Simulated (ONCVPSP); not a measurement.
## Pseudopotential generation for magnesium: ONCV, PBEsol, scalar-relativistic.

The input file (ONCVPSP 4.0.1):

```
# ATOM AND REFERENCE CONFIGURATION
# atsym  z   nc   nv     iexc    psfile
  Mg 12.00    3    2  -116133      upf
#
#   n    l    f
    1    0    2.00
    2    0    2.00
    2    1    6.00
    3    0    1.75
    3    1    0.25
#
# PSEUDOPOTENTIAL AND OPTIMIZATION
# lmax
    1
#
#   l,   rc,      ep,       ncon, nbas, qcut
    0    1.80    0.00    4    7    3.40
    1    3.60    0.00    4    7    2.40
#
# LOCAL POTENTIAL
# lloc, lpopt,  rc(5),   dvloc0
    4    4    1.15   -1.00
#
# VANDERBILT-KLEINMAN-BYLANDER PROJECTORs
# l, nproj, debl
    0    2    0.70
    1    1    1.70
#
# MODEL CORE CHARGE
# icmod, fcfact, rcfact
    1    0.25    0.00
#
# LOG DERIVATIVE ANALYSIS
# epsh1, epsh2, depsh
   -2.00    5.00    0.02
#
# OUTPUT GRID
# rlmax, drl
    6.00    0.01
#
# TEST CONFIGURATIONS
# ncnf
    4
# nvcnf
#   n    l    f
    2
    3    0    2.00
    3    1    0.00
#
    2
    3    0    1.00
    3    1    0.00
#
    2
    3    0    1.50
    3    1    0.00
#
    2
    3    0    1.00
    3    1    1.00
#
```

Command:

```bash
oncvpsp.x < Mg.dat > Mg.out
```

Output (shortened: citation, most of the input echo, consistency checks and plot data are left out):

```
ONCVPSP  (Optimized Norm-Conservinng Vanderbilt PSeudopotential)
scalar-relativistic version 4.0.1

#   n    l    f        energy (Ha)
    1    0    2.00    -4.6201135E+01
    2    0    2.00    -2.9450627E+00
    2    1    6.00    -1.7306515E+00
    3    0    1.75    -1.8159725E-01
    3    1    0.25    -5.5713866E-02

Reference configufation results
  iterations    27
  all-electron total energy (Ha)   -1.99809132D+02

Begin loop to  construct optimized pseudo wave functions
and semi-local pseudopoentials for all angular momenta

   Wellstate for l =  0  n =  4
     eigenvalue =   0.5184
     asymptotic potential =   1.0184
     half-point radius =  5.0085

Calculating optimized projector #   1

 for l=   0

    Fraction of norm inside rc  0.120371
    Optimizing pswf for qcut=   3.41 a_B^-1,  ecut=   5.80 Ha

optimize: ERROR ps0norm > uunorm, code will stop
```

The run stopped because the continuity conditions at rc already need more norm inside rc than the all-electron wave has, so norm conservation cannot be met.

The run took about 0.34 s on one core of a shared server CPU.
